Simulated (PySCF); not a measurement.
C6H13Te, charge +1, singlet, at a GFN2-xTB geometry (a state made from the parent by changing its charge) (all electrons, no relativity); PBE/3-21G in PySCF.

PySCF was given this input:
```python
from pyscf import gto, scf, dft

mol = gto.M(
    atom='''
C     2.885814   -0.176354   -0.321005
C     1.476092   -0.594008   -0.295178
C     1.182974   -1.992809   -0.631493
Te    0.115094    0.815731    0.240361
C    -1.876926   -0.191222    0.118074
C    -2.274181   -0.456228   -1.321395
C    -1.962964   -1.407693    1.018775
H     3.254468   -0.209500   -1.351071
H     3.042804    0.828669    0.069625
H     3.503846   -0.887914    0.231916
H     0.214925   -2.121004   -1.110019
H     1.165541   -2.580280    0.292580
H     1.965482   -2.419789   -1.257740
H    -2.502791    0.608281    0.526332
H    -2.214542    0.447785   -1.925111
H    -1.665406   -1.228454   -1.786152
H    -3.307834   -0.798787   -1.336766
H    -3.006433   -1.713199    1.082204
H    -1.397193   -2.249855    0.630139
H    -1.622627   -1.184080    2.028602
''',
    basis='3-21g',
    charge=1,
    spin=0,
    verbose=4,
)

mf = dft.RKS(mol)
mf.xc = 'pbe'
mf.kernel()
mf.analyze()
```

The log (banner, timings and long lists left out):

```
PySCF version 2.14.0

[INPUT] verbose = 4
[INPUT] num. atoms = 20
[INPUT] num. electrons = 100
[INPUT] charge = 1
[INPUT] spin (= nelec alpha-beta = 2S) = 0
[INPUT] symmetry False subgroup None
[INPUT] Mole.unit = angstrom
[INPUT] Symbol           X                Y                Z      unit          X                Y                Z       unit  Magmom
[INPUT]  1 C      2.885814000000  -0.176354000000  -0.321005000000 AA    5.453398106436  -0.333260760972  -0.606611534616 Bohr   0.0
[INPUT]  2 C      1.476092000000  -0.594008000000  -0.295178000000 AA    2.789409614661  -1.122512435801  -0.557805577997 Bohr   0.0
[INPUT]  3 C      1.182974000000  -1.992809000000  -0.631493000000 AA    2.235496872481  -3.765863228568  -1.193348819580 Bohr   0.0
[INPUT]  4 Te     0.115094000000   0.815731000000   0.240361000000 AA    0.217496138581   1.541508181318   0.454216461027 Bohr   0.0
[INPUT]  5 C     -1.876926000000  -0.191222000000   0.118074000000 AA   -3.546876096075  -0.361357208992   0.223127522432 Bohr   0.0
[INPUT]  6 C     -2.274181000000  -0.456228000000  -1.321395000000 AA   -4.297579247689  -0.862145970358  -2.497074652370 Bohr   0.0
[INPUT]  7 C     -1.962964000000  -1.407693000000   1.018775000000 AA   -3.709464352381  -2.660154237467   1.925205732554 Bohr   0.0
[INPUT]  8 H      3.254468000000  -0.209500000000  -1.351071000000 AA    6.150053201161  -0.395897623096  -2.553154164842 Bohr   0.0
[INPUT]  9 H      3.042804000000   0.828669000000   0.069625000000 AA    5.750066210731   1.565957457917   0.131572181423 Bohr   0.0
[INPUT] 10 H      3.503846000000  -0.887914000000   0.231916000000 AA    6.621309322653  -1.677914282167   0.438257723905 Bohr   0.0
[INPUT] 11 H      0.214925000000  -2.121004000000  -1.110019000000 AA    0.406149387322  -4.008116669107  -2.097631903064 Bohr   0.0
[INPUT] 12 H      1.165541000000  -2.580280000000   0.292580000000 AA    2.202553276952  -4.876022524693   0.552896069525 Bohr   0.0
[INPUT] 13 H      1.965482000000  -2.419789000000  -1.257740000000 AA    3.714222682762  -4.572738489235  -2.376784135910 Bohr   0.0
[INPUT] 14 H     -2.502791000000   0.608281000000   0.526332000000 AA   -4.729589537026   1.149484496777   0.994623330595 Bohr   0.0
[INPUT] 15 H     -2.214542000000   0.447785000000  -1.925111000000 AA   -4.184877871347   0.846191012688  -3.637932549388 Bohr   0.0
[INPUT] 16 H     -1.665406000000  -1.228454000000  -1.786152000000 AA   -3.147161226207  -2.321441616626  -3.375338096844 Bohr   0.0
[INPUT] 17 H     -3.307834000000  -0.798787000000  -1.336766000000 AA   -6.250900325525  -1.509488661863  -2.526121632630 Bohr   0.0
[INPUT] 18 H     -3.006433000000  -1.713199000000   1.082204000000 AA   -5.681334981855  -3.237476906879   2.045069170909 Bohr   0.0
[INPUT] 19 H     -1.397193000000  -2.249855000000   0.630139000000 AA   -2.640312113159  -4.251609769983   1.190790130407 Bohr   0.0
[INPUT] 20 H     -1.622627000000  -1.184080000000   2.028602000000 AA   -3.066320632325  -2.237586909575   3.833502195745 Bohr   0.0

nuclear repulsion = 693.091701958078
number of shells = 69
number of NR pGTOs = 210
number of NR cGTOs = 111
basis = 3-21g
ecp = {}

******** <class 'pyscf.dft.rks.RKS'> ********
method = RKS
initial guess = minao
damping factor = 0
level_shift factor = 0
DIIS = <class 'pyscf.scf.diis.CDIIS'>
diis_start_cycle = 1
diis_space = 8
diis_damp = 0
SCF conv_tol = 1e-09
SCF conv_tol_grad = None
SCF max_cycles = 50
direct_scf = True
direct_scf_tol = 1e-13
XC library pyscf.dft.libxc version 7.1.2
    S. Lehtola, C. Steigemann, M. J. T. Oliveira, and M. A. L. Marques,  SoftwareX 7, 1–5 (2018)
XC functionals = pbe
    J. P. Perdew, K. Burke, and M. Ernzerhof,  Phys. Rev. Lett. 77, 3865 (1996)
    J. P. Perdew, K. Burke, and M. Ernzerhof,  Phys. Rev. Lett. 78, 1396 (1997)
    J. P. Perdew, K. Burke, and M. Ernzerhof,  Phys. Rev. Lett. 77, 3865 (1996)
    J. P. Perdew, K. Burke, and M. Ernzerhof,  Phys. Rev. Lett. 78, 1396 (1997)
radial grids:
    Treutler-Ahlrichs [JCP 102, 346 (1995); DOI:10.1063/1.469408] (M4) radial grids

becke partition: Becke, JCP 88, 2547 (1988); DOI:10.1063/1.454033
pruning grids: <function nwchem_prune>
grids dens level: 3
symmetrized grids: False
atomic radii adjust function: <function treutler_atomic_radii_adjust>
small_rho_cutoff = 0
Set gradient conv threshold to 3.16228e-05
Initial guess from minao.
tot grids = 234176
init E= -6804.03343192235
  HOMO = -0.28577522893061  LUMO = -0.178890589586806  gap/eV = 2.90848
cycle= 1 E= -6819.28254841037  delta_E= -15.2  |g|= 0.521  |ddm|= 4.33
  HOMO = -0.38996760492051  LUMO = -0.318174152219974  gap/eV = 1.95360
cycle= 2 E= -6819.17744523037  delta_E= 0.105  |g|= 0.791  |ddm|= 1.46
  HOMO = -0.395928915500946  LUMO = -0.285902960776246  gap/eV = 2.99396
cycle= 3 E= -6819.34369917667  delta_E= -0.166  |g|= 0.182  |ddm|= 1.09
  HOMO = -0.401245453299622  LUMO = -0.301359508253169  gap/eV = 2.71804
cycle= 4 E= -6819.35032747755  delta_E= -0.00663  |g|= 0.103  |ddm|= 0.391
  HOMO = -0.403885574749342  LUMO = -0.29812709203228  gap/eV = 2.87783
cycle= 5 E= -6819.35350318746  delta_E= -0.00318  |g|= 0.0494  |ddm|= 0.23
  HOMO = -0.402469384574396  LUMO = -0.298602534985615  gap/eV = 2.82636
cycle= 6 E= -6819.35440523296  delta_E= -0.000902  |g|= 0.00579  |ddm|= 0.0752
  HOMO = -0.401693512799994  LUMO = -0.298005301010778  gap/eV = 2.82150
cycle= 7 E= -6819.35441701275  delta_E= -1.18e-05  |g|= 0.00162  |ddm|= 0.0137
  HOMO = -0.401951528353753  LUMO = -0.298222835649998  gap/eV = 2.82260
cycle= 8 E= -6819.35441826472  delta_E= -1.25e-06  |g|= 0.000301  |ddm|= 0.00371
  HOMO = -0.40193588841053  LUMO = -0.298200890369674  gap/eV = 2.82277
cycle= 9 E= -6819.35441829218  delta_E= -2.75e-08  |g|= 0.000108  |ddm|= 0.000485
  HOMO = -0.401936110680621  LUMO = -0.298198329651297  gap/eV = 2.82285
cycle= 10 E= -6819.3544182959  delta_E= -3.72e-09  |g|= 2.2e-05  |ddm|= 0.000142
  HOMO = -0.401936904186234  LUMO = -0.298198587935423  gap/eV = 2.82286
cycle= 11 E= -6819.35441829605  delta_E= -1.52e-10  |g|= 5.25e-06  |ddm|= 3.07e-05
  HOMO = -0.401937073792489  LUMO = -0.298197953382672  gap/eV = 2.82289
Extra cycle  E= -6819.35441829598  delta_E= 7.46e-11  |g|= 1.61e-05  |ddm|= 3.25e-05
converged SCF energy = -6819.35441829598
**** SCF Summaries ****
Total Energy =                       -6819.354418295980395
Nuclear Repulsion Energy =             693.091701958078374
One-electron Energy =               -10743.161554402477122
Two-electron Energy =                 3230.715434148418808
Two-electron Coulomb Energy =         3438.180116384035500
DFT Exchange-Correlation Energy =     -207.464682235616607
HOMO-LUMO gap [eV] =                     2.822885250846798
**** MO energy ****
MO #1   energy= -1110.3534054716   occ= 2
MO #2   energy= -166.56252948777   occ= 2
MO #3   energy= -155.751338724047  occ= 2
MO #4   energy= -155.750290652431  occ= 2
MO #5   energy= -155.74966957428   occ= 2
MO #6   energy= -33.2883774077477  occ= 2
MO #7   energy= -28.6887187725436  occ= 2
MO #8   energy= -28.6864138180114  occ= 2
MO #9   energy= -28.6858315287422  occ= 2
MO #10  energy= -20.9454509969351  occ= 2
MO #11  energy= -20.944419083713   occ= 2
MO #12  energy= -20.9432240566197  occ= 2
MO #13  energy= -20.9420746512867  occ= 2
MO #14  energy= -20.9416494891442  occ= 2
MO #15  energy= -10.1024022128221  occ= 2
MO #16  energy= -10.0399439502999  occ= 2
MO #17  energy= -10.0138886962886  occ= 2
MO #18  energy= -10.0117540895746  occ= 2
MO #19  energy= -9.97763003237494  occ= 2
MO #20  energy= -9.97721857601497  occ= 2
MO #21  energy= -5.79718091633548  occ= 2
MO #22  energy= -4.22844090629134  occ= 2
MO #23  energy= -4.22187385168544  occ= 2
MO #24  energy= -4.22098474468037  occ= 2
MO #25  energy= -1.81737182932213  occ= 2
MO #26  energy= -1.81518905403713  occ= 2
MO #27  energy= -1.8131952048157   occ= 2
MO #28  energy= -1.80824630839124  occ= 2
MO #29  energy= -1.80791722699221  occ= 2
MO #30  energy= -0.931917647523707 occ= 2
MO #31  energy= -0.888275309497144 occ= 2
MO #32  energy= -0.821635830466337 occ= 2
MO #33  energy= -0.779136740490286 occ= 2
MO #34  energy= -0.763685523555395 occ= 2
MO #35  energy= -0.687696078489323 occ= 2
MO #36  energy= -0.646889710751279 occ= 2
MO #37  energy= -0.583191524591122 occ= 2
MO #38  energy= -0.57939598118152  occ= 2
MO #39  energy= -0.575728660363019 occ= 2
MO #40  energy= -0.561392394037078 occ= 2
MO #41  energy= -0.537228424107083 occ= 2
MO #42  energy= -0.527901529963792 occ= 2
MO #43  energy= -0.524372848495021 occ= 2
MO #44  energy= -0.50428109894087  occ= 2
MO #45  energy= -0.492695377427647 occ= 2
MO #46  energy= -0.479316391152274 occ= 2
MO #47  energy= -0.462526818536867 occ= 2
MO #48  energy= -0.450611910135682 occ= 2
MO #49  energy= -0.415064103133107 occ= 2
MO #50  energy= -0.401937073792489 occ= 2
MO #51  energy= -0.298197953382672 occ= 0
MO #52  energy= -0.207749522993434 occ= 0
MO #53  energy= -0.186451216628725 occ= 0
MO #54  energy= -0.0790315320883261 occ= 0
MO #55  energy= -0.0473223039055837 occ= 0
MO #56  energy= -0.0455416073120094 occ= 0
MO #57  energy= -0.0235396007596578 occ= 0
MO #58  energy= -0.0200796843260678 occ= 0
 ** Mulliken pop on meta-lowdin orthogonal AOs  **
 ** Mulliken pop  **
 ** Mulliken atomic charges  **
charge of    0C =     -0.30878
charge of    1C =     -0.03388
charge of    2C =     -0.31256
charge of    3Te =      0.63321
charge of    4C =     -0.16279
charge of    5C =     -0.30823
charge of    6C =     -0.31022
charge of    7H =      0.16874
charge of    8H =      0.13527
charge of    9H =      0.16255
charge of   10H =      0.13883
charge of   11H =      0.17017
charge of   12H =      0.15115
charge of   13H =      0.13504
charge of   14H =      0.12227
charge of   15H =      0.10784
charge of   16H =      0.14070
charge of   17H =      0.14090
charge of   18H =      0.10968
charge of   19H =      0.12010

WARN: System has nonzero charge 1; the dipole moment is origin-dependent.
Location of origin: [0. 0. 0.]

Dipole moment(X, Y, Z, Debye):  1.44877, -2.35313, -0.69087
```
